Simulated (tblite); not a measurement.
Species: C₄H₅FO₃Si.
Geometry (GFN2-xTB, Å), atoms numbered from 1 in this order:
```xyz
14
C4H5FO3Si angstrom
O     -0.3186    1.7128    1.5149
C      0.2620    0.9320    0.8074
O      1.6218    0.9888    0.6970
C      2.2367   -0.0974    0.0668
O      1.6289   -0.5010   -1.1314
C      0.2865   -0.5834   -1.0456
C     -0.4262   -0.0156   -0.0618
Si    -2.2904   -0.0383    0.1481
F     -2.7761   -1.1405   -0.9305
H      3.2592    0.2079   -0.1711
H      2.2505   -0.9593    0.7615
H     -0.1480   -1.1386   -1.8649
H     -2.6642   -0.5696    1.4473
H     -2.9227    1.2021   -0.2599
```

Calculated harmonic vibrations of the isolated species, GFN2-xTB (tblite), most abundant isotopes, no scaling. Errors from tens to a few hundred cm⁻¹ against measured bands are possible. Modes of hydrogen on silicon can be 10 to 20 % off. One conformer, not necessarily the lowest.

Harmonic wavenumbers (cm⁻¹): 55.7, 90.8, 99.8, 169.2, 187.9, 229.9, 359.5, 388.5, 490.4, 513.2, 545.0, 564.8, 627.6, 711.1, 717.4, 750.8, 799.2, 819.4, 864.1, 950.1, 989.6, 1025.2, 1087.7, 1145.5, 1197.9, 1248.6, 1299.3, 1349.9, 1449.3, 1624.0, 1750.0, 2351.8, 2371.4, 2817.1, 2991.7, 3073.6.

A = 2497, B = 1037, C = 751.5 MHz; mass 147.999 u (most abundant isotopes); point group C1, symmetry number 1.

Zero-point energy?

Half the sum of the wavenumbers: 18854 cm⁻¹ = 53.91 kcal/mol.

Entropy at 298.15 K, 1 bar (ideal gas, RRHO, classical rotation)?

Translation 40.91, rotation 29.49, vibration 25.15: S = 95.6 cal/(mol K).

And Cp and H(298.15 K) − H(0)?

Cp = 34.84 cal/(mol K), of which vibrations give 26.89 (their classical limit is 36 R = 71.5); H(298.15 K) − H(0) = 6.39 kcal/mol without the zero-point energy, 4.02 from vibrations.

How do the functions run with temperature in this model?

| T (K) | S (cal/(mol K)) | Cp (cal/(mol K)) | H − H(0) (kcal/mol) | G − H(0) (kcal/mol) | ln q(vib) |
| --- | --- | --- | --- | --- | --- |
| 100 | 68.9 | 17.3 | 1.23 | -5.65 | 1.39 |
| 200 | 83.5 | 26.0 | 3.39 | -13.31 | 3.65 |
| 300 | 95.8 | 35.0 | 6.45 | -22.28 | 5.92 |
| 500 | 117.1 | 48.8 | 14.93 | -43.63 | 10.42 |
| 800 | 142.9 | 60.6 | 31.55 | -82.81 | 16.71 |
| 1000 | 157.0 | 65.3 | 44.17 | -112.84 | 20.51 |

q(vib) and H(0) count from the zero-point level.

What must be added to the electronic energy to get the Gibbs energy at 298.15 K and 1 bar?

ZPE + [H(298.15 K) − H(0)] − T·S = 53.91 + 6.39 − 28.49 = 31.81 kcal/mol.

Which modes carry the vibrational entropy at 298.15 K?

55.7 cm⁻¹: 4.60; 90.8 cm⁻¹: 3.64; 99.8 cm⁻¹: 3.46; 169.2 cm⁻¹: 2.44; 187.9 cm⁻¹: 2.25; 229.9 cm⁻¹: 1.88 cal/(mol K); the other 30 give 6.87 together.

Hindered rotation and anharmonicity are outside this model. Other conformers, if any are populated, would add a mixing term that is left out. The structure is chiral; the term R ln 2 for an equal mix with its mirror image is left out.

The GFN2-xTB harmonic vibrations run behind this (14 atoms in its input) needed 0.82 s (wall time) on one thread of Arm Neoverse N1. The host was shared with other jobs.
